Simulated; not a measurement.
Values are calculated unless marked as measured or tabulated.
Excited configurations of Fr IV: one electron is placed in a higher orbital outside [Hg] 6p3. The ground configuration is [Hg] 6p4. Code: a radial shooting solver on a logarithmic mesh with Libxc functionals. Model: scalar-relativistic Kohn-Sham, SCAN, spin-polarised, spherical densities, finite nucleus; open shells are filled with parallel spins first (spin-orbit coupling, left out, can overturn this in heavy ions); meta-GGA in the generalised Kohn-Sham scheme; Fermi nuclear charge, rms radius 5.6951 fm. Excitation = E - E(ground); binding = E(ion) - E, where the ion is the core of charge +4; n* = 4/sqrt(2 binding) in atomic units, and the quantum defect is n - n*.

\begin{tabular}{lrrrrrr}
outer orbital & excitation (eV) & binding (eV) & n* & quantum defect & eigenvalue (eV) & <r> (bohr) \\ \hline
5f & 18.882 & 21.809 & 3.159 & 1.841 & -16.878 & 2.130 \\
6f & 28.748 & 11.944 & 4.269 & 1.731 & -10.284 & 5.416 \\
7p & 22.112 & 18.580 & 3.423 & 3.577 & -16.706 & 4.359 \\
7d & 27.554 & 13.137 & 4.071 & 2.929 & -11.617 & 5.722 \\
7f & 32.815 & 7.877 & 5.257 & 1.743 & -6.949 & 9.008 \\
\end{tabular}

The Delta-SCF ionisation energy is 40.692 eV (NIST Atomic Spectra Database: 39 eV, theoretical). Self-interaction in the functional shifts the binding energies and quantum defects, so they are the method's values and not measured ones. Open shells are spherical and high-spin; term and fine-structure splittings are not resolved. Spin-orbit splitting is averaged out at the scalar-relativistic level.

Timing: 7 timed runs behind this took 0.34 to 0.43 s of wall time each (median 0.38 s), on one thread (processor not recorded).
